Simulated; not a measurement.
ReO3(CH3) (CH3O3Re), relaxed as a singlet with RKS PBE0-D4/def2-SVP, starting from the GFN2-xTB geometry. Force threshold 0.02 eV/Å.

In the def2 sets Re takes a core potential; there is no spin–orbit coupling.

Start:

| atom | x (Å) | y (Å) | z (Å) |
| --- | --- | --- | --- |
| Re1 | 0.877 | -0.749 | -0.196 |
| O2 | 1.558 | 0.121 | -1.425 |
| O3 | 1.524 | -0.637 | 1.321 |
| O4 | -0.092 | -2.036 | -0.564 |
| C5 | -0.767 | 0.654 | 0.171 |
| H6 | -0.352 | 1.643 | 0.372 |
| H7 | -1.342 | 0.311 | 1.032 |
| H8 | -1.406 | 0.693 | -0.711 |

| step | energy (eV) | largest force component (eV/Å) | SCF passes |
| --- | --- | --- | --- |
| 1 | -9345.5310 | 4.014 | 30 |
| 2 | -9346.1996 | 1.411 | 43 |
| 3 | -9346.2718 | 0.382 | 34 |
| 4 | -9346.2900 | 0.355 | 38 |
| 5 | -9346.2983 | 0.053 | 35 |
| 6 | -9346.2985 | 0.009 | 36 |

Force components are those of the run's own axes.

End:

```xyz
8

Re    0.747   -0.638   -0.167
O     1.634    0.013   -1.459
O     1.638   -0.700    1.276
O     0.016   -2.120   -0.552
C    -0.806    0.688    0.180
H    -0.389    1.675    0.434
H    -1.417    0.316    1.016
H    -1.423    0.766   -0.728
```

By distances, no bond broke or formed. The bond that changes most is Re1–C5, from 2.19 to 2.07 Å (atoms count from 1).

No frequencies were taken in this run, so the end may be a saddle point.

Run time 14 s (4 threads of Arm Neoverse V1 on a shared host).
